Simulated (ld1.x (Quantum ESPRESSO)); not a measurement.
Pseudopotential generation for Ac (Z = 89): ultrasoft, LDA (PZ), fully relativistic.

* Element: Ac
* Generator: ld1.x (Quantum ESPRESSO) 7.5
* Type: ultrasoft
* Functional: LDA (PZ)
* Relativity: fully relativistic
* Frozen core: [Xe] 4f14 5d10 6s2
* Valence charge: 9
* Reference configuration: 6p6 6d1 7s2 7p0
* Partial waves: 7s (bound): rcut 3.35, rcutus 3.85 bohr; 7s channel at 0.25 Ry: rcut 3.35, rcutus 3.85 bohr; 6p (bound): rcut 2.80, rcutus 3.00 bohr; 7p (bound, empty): rcut 2.80, rcutus 3.00 bohr; 6d (bound): rcut 2.55, rcutus 3.45 bohr; 6d channel at 0.2 Ry: rcut 2.55, rcutus 3.45 bohr; 5f channel at 0.2 Ry: rcut 2.25, rcutus 3.05 bohr; 5f channel at 1.1 Ry: rcut 2.25, rcutus 3.05 bohr
* Local potential: all-electron potential smoothed inside 2.65 bohr (lloc = -1)
* Core correction: Bessel-smoothed model core, default radius (core density twice the valence density)
* Augmentation charge: PSQ, inside the norm-conserving radii

Open shells are filled in proportion to 2j + 1 (rel_dist='average').

Problem. Does the generator finish with these settings?

Solution. No. ld1.x (Quantum ESPRESSO) 7.5 stopped with "chargeps: negative rho": the pseudo-density turned negative during the self-consistent test, most likely because a state had been found with a wrong node count and its wave set to zero before. Before that it printed "Warning: n=1, l=0 expected 0 nodes, found 1".

Cost: a run of the calculation behind this lasted 0.28 s of wall time on one thread (processor not recorded).
